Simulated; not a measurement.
Results of a calculation; reference values are marked as such.
Correlation energies from several functionals, in hartree. Species: Tc2+ [Kr] 4d5; Mn [Ar] 3d5 4s2; Bh [Rn] 5f14 6d5 7s2; Lr2+ [Rn] 5f14 7s1. Code: a radial shooting solver on a logarithmic mesh with Libxc functionals. Model: non-relativistic Kohn-Sham, exchange-only LDA, spin-polarised, spherical densities, point nucleus. Every spin shell is full or empty, so the densities are truly spherical. Functionals are evaluated on that one density, not self-consistently.

| functional | Tc2+ | Mn | Bh | Lr2+ |
|---|---|---|---|---|
| PW92 | -3.8566 | -2.0491 | -11.537 | -11.004 |
| VWN5 | -3.8745 | -2.0591 | -11.582 | -11.047 |
| Wigner | -2.0890 | -1.2105 | -5.7063 | -5.4787 |
| Chachiyo | -3.7998 | -2.0089 | -11.419 | -10.895 |
| PBE | -2.1034 | -1.0388 | -6.9731 | -6.6277 |
| PBEsol | -2.3911 | -1.2018 | -7.7572 | -7.3744 |
| P86 | -2.3822 | -1.1882 | -7.8038 | -7.4133 |
| PW91 | -2.2805 | -1.1342 | -7.4544 | -7.0890 |
| AM05 | -3.5837 | -1.8764 | -10.941 | -10.429 |
| OP (B88) | -1.9586 | -1.0345 | -5.8148 | -5.5718 |
| TPSS | -2.1033 | -1.0431 | -6.9661 | -6.6224 |
| revTPSS | -2.1293 | -1.0650 | -7.0163 | -6.6674 |
| Tao-Mo | -2.0223 | -0.97918 | -6.8486 | -6.5107 |

Timing: 4 timed runs behind this took 0.11 to 0.24 s of wall time each, on one thread (processor not recorded).
